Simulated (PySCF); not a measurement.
**Two-component Hartree-Fock for Mt¹⁰⁰⁺ (meitnerium, charge +100)**

Start: [He] 2s2 2p5; 2p1/2 filled at m_j = +1/2; 2p3/2 filled at m_j = -3/2, -1/2, +1/2, +3/2. Calculated with PySCF 2.14 in an even-tempered Gaussian basis (15 s from 120 bohr⁻², ratio 2.4; 14 p from 150 bohr⁻², ratio 2.4; 5 d from 500 bohr⁻², ratio 2.6; 4 f from 750 bohr⁻², ratio 2.6): generalised Hartree-Fock with the X2C-1e Hamiltonian and a Gaussian nucleus; one run each with spin-orbit coupling (SO) screened by Boettger's factors, then bare. This is a chosen level, not necessarily the ground level.

| spinor shell | electrons | ε, screened SO (eV) | ε, bare SO (eV) | weight of nominal j (bare SO) | rms radius, bare SO (bohr) |
| --- | --- | --- | --- | --- | --- |
| 1s1/2 | 2 | -191345.4 | -191342.7 | 1.000 | 0.0114 |
| 2s1/2 | 2 | -47731.1 | -47730.6 | 1.000 | 0.0459 |
| 2p1/2 | 1 | -46993.8 | -47214.4 | 1.000 | 0.0373 |
| 2p3/2 | 4 | -37322.6 | -37287.3 | 1.000 | 0.0490 |

```
   quantity   screened SO       bare SO
E (hartree)  -25747.85344  -25750.75977
        M_J           1/2           1/2
       ⟨J²⟩         0.750         0.750
       ⟨L²⟩         2.118         2.123
       ⟨S²⟩         0.868         0.873
```

Each row is a mean over spinors that exchange with the open shell spreads, by up to 34.166 eV (2s1/2).

Breit and QED terms are absent; they matter most for the inner s and p1/2 levels.

Densities and radii are taken from the X2C orbitals without a picture-change correction, which distorts them close to the nucleus.
